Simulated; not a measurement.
Two isomers of C2H6OSi: A = `C[SiH]1CO1`, B = `CO[Si]C`.

Calculated with an electronic-structure code (gas phase, PBE0-D4/def2-TZVP geometries, no zero-point term in ΔE). CBS: MP2 limit from def2 TZ/QZ plus the TZ coupled-cluster correction, frozen cores. Functionals use def2-TZVPP. B3LYP here is the variant with VWN-RPA as its local correlation; programs differ in this. Each species was taken in one conformer, which may not be the lowest.

Q: Which isomer does CCSD(T)/CBS put lower? Give the gap. (Best estimate.)

A: Computed: A, by 3.6 kJ/mol.

Q: Give E(B) − E(A) in kJ/mol with PBE0-D4, BLYP-D4, B3LYP, CCSD(T)/def2-TZVPP, MP2/def2-TZVPP, B2PLYP, CCSD/def2-TZVPP. (An estimate is asked.)

A: Computed: PBE0-D4 10.0, BLYP-D4 -10.6, B3LYP -4.4, CCSD(T)/def2-TZVPP -0.1, MP2/def2-TZVPP 13.7, B2PLYP 1.2, CCSD/def2-TZVPP -3.0. The order is the other way round with BLYP-D4, B3LYP, CCSD/def2-TZVPP.

Q: Does the order hold for the free energy at 298.15 K (harmonic terms from PBE0-D4)? (An estimate is asked.)

A: Computed: Yes: G(B) − G(A) = +4.2 kJ/mol, for one conformer each. Modes under 60 cm⁻¹, often nearly free rotors, make the harmonic entropy too high.

Largest T1 diagnostic: 0.014.

At CCSD(T), def2-SVP lies −24.4 kJ/mol from the extrapolated value and def2-TZVPP −3.7 kJ/mol. In def2-TZVPP, CCSD(T) changes the Hartree–Fock value by +11.4 kJ/mol (the triples alone add +2.9 kJ/mol) and MP2 changes it by +25.2 kJ/mol.

Wall times of runs on species here (10 atoms): BLYP-D4/def2-TZVPP single point (2 runs), 2.4 to 2.5 s each; CCSD(T)/def2-SVP single point (2 runs), 3.5 to 4.1 s each; PBE0-D4/def2-TZVP relaxation (2 runs), 23 to 61 s each; PBE0-D4/def2-TZVP vibrational analysis (2 runs), 2.3 to 2.7 min each. They ran on 2 threads of Arm Neoverse V2 (where recorded). Some hosts were shared, so the times are rough. The program was a development build.
